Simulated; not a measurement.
Reactions of C$_{3}$H$_{6}$OSi (`C1=C[SiH2]OC1`).

Program: an electronic-structure code. Geometries: PBE0-D4/def2-TZVP. ΔE: electronic, gas phase. CBS: MP2 limit from def2 TZ/QZ plus the TZ coupled-cluster correction, frozen cores. This one scheme is used for every species, atoms too. For atomizations the MP2-based limit and the directly extrapolated one differ by several kJ/mol either way, and by 10 to 25 for some Ge, Se and Sn compounds, so smaller differences from it don't rank the levels. Functionals use def2-TZVPP. No spin–orbit coupling; open shells (•) take unrestricted orbitals. Spin–orbit coupling would lower the free atoms: a little for C, O, Si. Each species was taken in one conformer, which may not be the lowest.

```json
{"reaction": "`C1=C[SiH2]OC1` → `C#COC[SiH3]`", "ωB97X-V (kJ/mol)": "345", "B2PLYP (kJ/mol)": "331", "MP2/CBS(def2) (kJ/mol)": "349", "CCSD(T)/CBS(def2) (kJ/mol)": "344"}
{"reaction": "`C1=C[SiH2]OC1` → `C=C1OC[SiH2]1`", "ωB97X-V (kJ/mol)": "209", "B2PLYP (kJ/mol)": "210", "MP2/CBS(def2) (kJ/mol)": "224", "CCSD(T)/CBS(def2) (kJ/mol)": "217"}
{"reaction": "`C1=C[SiH2]OC1` → 3 C• + 6 H• + O• + Si•", "ωB97X-V (kJ/mol)": "4492", "B2PLYP (kJ/mol)": "4432", "MP2/CBS(def2) (kJ/mol)": "4562", "CCSD(T)/CBS(def2) (kJ/mol)": "4478"}
{"reaction": "`C1=C[SiH2]OC1` → `C#C[SiH2]CO`", "ωB97X-V (kJ/mol)": "230", "B2PLYP (kJ/mol)": "211", "MP2/CBS(def2) (kJ/mol)": "213", "CCSD(T)/CBS(def2) (kJ/mol)": "214"}
{"reaction": "`C1=C[SiH2]OC1` → `COC#C[SiH3]`", "ωB97X-V (kJ/mol)": "279", "B2PLYP (kJ/mol)": "259", "MP2/CBS(def2) (kJ/mol)": "277", "CCSD(T)/CBS(def2) (kJ/mol)": "277"}
{"reaction": "`C1=C[SiH2]OC1` → `C[SiH]1C=CO1`", "ωB97X-V (kJ/mol)": "31", "B2PLYP (kJ/mol)": "29", "MP2/CBS(def2) (kJ/mol)": "26", "CCSD(T)/CBS(def2) (kJ/mol)": "31"}
{"reaction": "`C1=C[SiH2]OC1` → `C=C1OC1[SiH3]`", "ωB97X-V (kJ/mol)": "268", "B2PLYP (kJ/mol)": "269", "MP2/CBS(def2) (kJ/mol)": "284", "CCSD(T)/CBS(def2) (kJ/mol)": "280"}
{"reaction": "`C1=C[SiH2]OC1` → `C[Si]1(O)C=C1`", "ωB97X-V (kJ/mol)": "34", "B2PLYP (kJ/mol)": "28", "MP2/CBS(def2) (kJ/mol)": "18", "CCSD(T)/CBS(def2) (kJ/mol)": "26"}
{"reaction": "`C1=C[SiH2]OC1` → `O=C1CC[SiH2]1`", "ωB97X-V (kJ/mol)": "131", "B2PLYP (kJ/mol)": "136", "MP2/CBS(def2) (kJ/mol)": "146", "CCSD(T)/CBS(def2) (kJ/mol)": "142"}
```

Largest T1 diagnostic: 0.015, for `O=C1CC[SiH2]1`.

Wall-clock times of runs on species here (11 atoms): PBE0-D4/def2-TZVPP single point (9 runs), 1.4 to 2.9 s each; wB97X-V/def2-TZVPP single point (9 runs), 3.2 to 7.5 s each; PBE0-D4/def2-TZVP relaxation (9 runs), 12 to 52 s each; CCSD(T)/def2-TZVPP single point (9 runs), 31 s to 2.2 min each; PBE0-D4/def2-TZVP vibrational analysis (8 runs), 73 s to 2.9 min each. They ran on 4 threads of various AMD EPYC, Arm Neoverse and Intel Xeon processors (where recorded). Some hosts were shared, and the program was a development build.
